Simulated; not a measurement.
Reactions of `[SiH3][O][Ga]([Br])[Br]`.

Computed with an electronic-structure code on PBE0-D4/def2-TZVP structures; ΔE is electronic, products minus reactants. CCSD(T)/CBS adds triple-zeta CCSD(T) − MP2 to the extrapolated MP2 energy (def2 sets, frozen cores). This one scheme is used for every species. DFT in def2-TZVPP. For Br, Ga outer-core shells are correlated without core-valence functions, which leaves a few kJ/mol of doubt a bond. Scalar relativity is left out up to krypton. One conformer a species, not always the lowest.

```json
{"reaction": "`[SiH3][O][Ga]([Br])[Br]` + `O[SiH2][AlH2]` → `[AlH2][SiH2]O[SiH3]` + `[OH][Ga]([Br])[Br]`", "CCSD(T)/CBS(def2) (kJ/mol)": "-4"}
{"reaction": "`[SiH3][O][Ga]([Br])[Br]` + H₂O → `[OH][Ga]([Br])[O][SiH3]` + HBr", "CCSD(T)/CBS(def2) (kJ/mol)": "70"}
{"reaction": "`[SiH3][O][Ga]([Br])[Br]` + H₂O → `[OH][Ga]([Br])[Br]` + `O[SiH3]`", "CCSD(T)/CBS(def2) (kJ/mol)": "17"}
{"reaction": "`[SiH3][O][Ga]([Br])[Br]` + H₂ → `[Br][GaH][Br]` + `O[SiH3]`", "CCSD(T)/CBS(def2) (kJ/mol)": "?"}
{"reaction": "`[SiH3][O][Ga]([Br])[Br]` + `CNC` → `C[N](C)[Ga]([Br])[Br]` + `O[SiH3]`", "CCSD(T)/CBS(def2) (kJ/mol)": "14"}
```

Question: Fill in the missing values. (Estimate.)

Answer: The calculation gave: `[SiH3][O][Ga]([Br])[Br]` + H₂ → `[Br][GaH][Br]` + `O[SiH3]`: +48.6 kJ/mol.

Largest T1 diagnostic: 0.012, for `[OH][Ga]([Br])[O][SiH3]`.

Wall times of runs on species here: PBE0-D4/def2-TZVP vibrational analysis (11 runs), 0.15 s to 3.1 min each. They ran on 2 to 4 threads of AMD EPYC 7R13 or Arm Neoverse N1 (where recorded), plus one NVIDIA H100 GPU for 3 of the runs. Some shared hosts and GPUs; development build.
